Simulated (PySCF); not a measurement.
## Highest orbital energy against ionisation energy along the 6p block

Calculated with PySCF 2.14, no spin-orbit coupling. Each cell gives −ε(HOMO) / ΔSCF in eV; NIST values include spin-orbit coupling, (s) semi-empirical, (t) theoretical.

```csv
species,UHF,LDA,PBE,PBE0,r2SCAN,NIST (lowest levels)
"Tl⁺ (aug-cc-pwCVDZ-PP with ECP60MDF, ECP)",18.718 / 18.360,16.659 / 20.963,16.264 / 20.503,17.126 / 20.186,16.479 / 20.326,20.428
"Pb⁺ (aug-cc-pwCVDZ-PP with ECP60MDF, ECP)",13.439 / 13.179,10.302 / 13.889,10.203 / 13.688,11.163 / 13.713,10.505 / 13.780,15.032
"Bi⁺ (aug-cc-pwCVDZ-PP with ECP60MDF, ECP)",15.657 / 15.299,12.104 / 15.969,12.000 / 15.757,13.080 / 15.814,12.368 / 15.899,16.703
"Po⁺ (aug-cc-pwCVDZ-PP with ECP60MDF, ECP)",17.903 / 17.463,13.912 / 18.035,13.811 / 17.827,15.013 / 17.927,14.264 / 18.056,19.3 ± 1.7 (s)
"At⁺ (aug-cc-pwCVDZ-PP with ECP60MDF, ECP)",17.176 / 16.595,13.894 / 18.034,13.680 / 17.686,14.805 / 17.683,13.932 / 17.631,17.88 ± 0.02 (s)
"Rn⁺ (aug-cc-pwCVDZ-PP with ECP60MDF, ECP)",19.525 / 18.869,15.785 / 20.187,15.581 / 19.845,16.826 / 19.883,15.897 / 19.842,18.99 ± 0.06 (t)
```

How far is −ε(HOMO) from ΔSCF on average for each method, and why?

UHF 0.44 eV; LDA -4.07 eV; PBE -3.96 eV; PBE0 -2.87 eV; r2SCAN -3.68 eV. Hartree-Fock orbital energies lack relaxation and so exceed the ΔSCF value; semilocal functionals have convex E(N) from self-interaction, so their HOMO lies far too high; exact exchange moves hybrids part of the way back.
